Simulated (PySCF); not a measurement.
**State search for RaH**

Unrestricted PBE0; Ra cc-pVTZ-X2C, H cc-pVTZ-DK; spin-free X2C with a Gaussian nucleus (PySCF 2.14). Outer shells of the fragments: Ra 7s2; H 1s1.

Followed along the bond (rough minima from three points):

```csv
2Ms+1,unpaired,⟨S²⟩ at the start,R at minimum (Å),Te (eV)
2,σ ↑,0.75,2.33,0.00
2,π ↑,0.75,2.34,1.34
2,δ ↑,0.75,2.34,1.38
4,"σ ↑↑, π ↑",3.75,none in the scan,≤ 3.32
```

Solutions found at the starting distance of 2.190 Å, counted from the lowest of them; the search is not exhaustive and high or unbound solutions are not listed, so other states can lie among these:

```tsv
2Ms+1	unpaired	term	E (eV)	⟨S²⟩	⟨Lz²⟩	μ (D)
2	σ ↑	²Σ⁺	0.00	0.75	0.09	-3.52
2	π ↑	²Π	1.34	0.75	1.09	-0.46
2	δ ↑	²Δ	1.39	0.75	4.09	-5.00
4	σ ↑↑, π ↑	⁴Π	3.62	3.75	1.09	-0.84
4	σ ↑↑, δ ↑	⁴Δ	3.88	3.75	4.09	1.08
4	σ ↑↑↑	⁴Σ⁺	4.07	3.75	0.09	4.43
```

A term symbol is given only where ⟨S²⟩ and ⟨Lz²⟩ are close to those of a pure state; real π, δ and φ orbitals otherwise mix terms. A positive dipole means Ra(−)H(+).

Spin–orbit coupling is left out. Counting both spins, an empty level lies below a filled one in some of these solutions, because spin and occupation are held.

Run time: the PySCF run behind this (2 atoms in its input) took 2.7 min of wall time on 2 threads of Arm Neoverse V1. The host was shared, so the time is rough.
